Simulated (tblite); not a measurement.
Parent: `[CH2:1]1[CH2:2][C@@H:3]([N:4]2[CH2:5][CH2:6]2)[SiH2:7]1` with C2–C3–N4–C5 148°, Si7–C1–C2–C3 14°, C1–C2–C3–N4 -144°, C3–N4–C5–C6 -110°, C2–C3–Si7–C1 11°, C5H11NSi.

The geometries are computed with GFN2-xTB (gas phase). One conformer each, not checked by frequencies here.

```csv
coordinate of the parent,value
C1–C2,1.541 Å
C2–C3,1.542 Å
C3–N4,1.437 Å
N4–C5,1.436 Å
C5–C6,1.478 Å
C3–Si7,1.941 Å
C1–Si7,1.909 Å
N4–C6,1.437 Å
C2–C1–Si7,91.7°
C1–C2–C3,99.6°
C2–C3–N4,114.0°
C2–C3–Si7,90.5°
N4–C3–Si7,125.7°
C3–N4–C5,119.0°
C3–N4–C6,119.7°
C5–N4–C6,61.9°
N4–C5–C6,59.1°
N4–C6–C5,59.0°
C1–Si7–C3,75.4°
```

Task: How does the shared frame change in `[CH:1]#[C:2][C@:3]1([N:4]2[CH2:5][CH2:6]2)[CH2:7][CH2:8][SiH2:9]1` with C2–C3–N4–C5 32°, C3–N4–C5–C6 -110°, C2–C3–C7–C8 -140°, C3–C7–C8–Si9 15°, C7–C8–Si9–C3 -12°, C7H11NSi? Atoms pair as C1 = C8, C2 = C7, C3 = C3, N4 = N4, C5 = C5, C6 = C6, Si7 = Si9 (parent first).

Result: 
| parent | relative | value in the relative | change |
| --- | --- | --- | --- |
| C1–C2 | C8–C7 | 1.539 Å | -0.002 |
| C2–C3 | C7–C3 | 1.548 Å | +0.006 |
| C3–N4 | C3–N4 | 1.454 Å | +0.017 |
| N4–C5 | N4–C5 | 1.435 Å | -0.001 |
| C5–C6 | C5–C6 | 1.480 Å | +0.002 |
| C3–Si7 | C3–Si9 | 1.939 Å | -0.002 |
| C1–Si7 | C8–Si9 | 1.908 Å | -0.001 |
| N4–C6 | N4–C6 | 1.441 Å | +0.004 |
| C2–C1–Si7 | C7–C8–Si9 | 91.4° | -0.3 |
| C1–C2–C3 | C8–C7–C3 | 99.8° | +0.2 |
| C2–C3–N4 | C7–C3–N4 | 108.4° | -5.6 |
| C2–C3–Si7 | C7–C3–Si9 | 89.9° | -0.6 |
| N4–C3–Si7 | N4–C3–Si9 | 104.3° | -21.4 |
| C3–N4–C5 | C3–N4–C5 | 120.4° | +1.4 |
| C3–N4–C6 | C3–N4–C6 | 120.1° | +0.4 |
| C5–N4–C6 | C5–N4–C6 | 62.0° | +0.1 |
| N4–C5–C6 | N4–C5–C6 | 59.2° | +0.1 |
| N4–C6–C5 | N4–C6–C5 | 58.8° | -0.2 |
| C1–Si7–C3 | C8–Si9–C3 | 75.7° | +0.3 |

Of the parent's bonds, C3–N4 changes most (+0.017 Å). Bonds of the relative outside the shared frame: C1≡C2 1.200, C2–C3 1.438 Å. Point group C1 → C1.

Two timed runs behind this (GFN2-xTB geometry optimisation; inputs of 18 to 20 atoms) took 1.3 s of wall time each, on one thread of Arm Neoverse N1. The hosts were shared, so the times are rough.
